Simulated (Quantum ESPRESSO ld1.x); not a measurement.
Results of a calculation; reference values are marked as such.
The curium ion Cm+, 95 electrons, occupied as [Rn] 5f(up 4, down 3) 7s2 (spins set by hand, not the high-spin state). Code: ld1.x of Quantum ESPRESSO 7.5. Model: scalar-relativistic Kohn-Sham, LDA (Slater exchange, VWN5 correlation), spin-polarised, spherical densities, point nucleus.

Radial electron density D(r) = 4 pi r^2 rho(r):

r (bohr),D(r) (e/bohr),spin D(r)
0.001344,39.94,-5.00e-07
0.001577,47.91,-6.00e-07
0.00185,57.01,-8.00e-07
0.002171,67.21,-0.00000100
0.002528,77.80,-0.00000120
0.002967,89.62,-0.00000150
0.003481,101.7,-0.00000190
0.004085,113.5,-0.00000240
0.004756,123.7,-0.00000320
0.005581,132.4,-0.00000440
0.00655,138.4,-0.00000630
0.007686,140.7,-0.00000910
0.008948,139.5,-0.0000133
0.0105,135.1,-0.0000200
0.01232,129.0,-0.0000301
0.01446,124.0,-0.0000457
0.01683,122.9,-0.0000678
0.01976,128.4,-0.000103
0.02318,141.7,-0.000155
0.02721,160.4,-0.000230
0.03167,178.3,-0.000323
0.03717,190.0,-0.000418
0.04362,188.9,-0.000404
0.05118,175.6,0.0000356
0.05959,159.6,0.00154
0.06992,151.4,0.00574
0.08206,159.2,0.0153
0.09629,176.6,0.0342
0.1121,185.5,0.0647
0.1316,172.7,0.112
0.1544,142.9,0.170
0.1812,119.3,0.225
0.2109,118.6,0.252
0.2475,132.1,0.229
0.2904,134.1,0.150
0.3408,111.3,0.0488
0.3968,79.05,-0.00292
0.4656,54.77,0.0594
0.5464,46.50,0.267
0.6412,44.31,0.565
0.7465,39.08,0.827
0.876,30.20,0.975
1.028,22.12,0.951
1.206,16.60,0.790
1.404,12.71,0.577
1.648,8.967,0.359
1.934,5.662,0.194
2.27,3.286,0.0922
2.642,1.970,0.0405
3.101,1.242,0.0144
3.639,0.8062,0.00296
4.27,0.4735,-0.00112
4.971,0.2367,-0.00165
5.834,0.08783,-0.000987
6.846,0.02379,-0.000366
8.034,0.004507,-0.0000886
9.353,0.0006390,-0.0000154

D(r) has 4 maxima, at r = 0.00781, 0.0396, 0.112, 0.272 bohr, and minima at 0.0162, 0.0705, 0.196 bohr, inside which lie 1.83, 10.82, 30.24 electrons.

Run time: the calculation behind this took 1.1 s on one thread (processor not recorded).
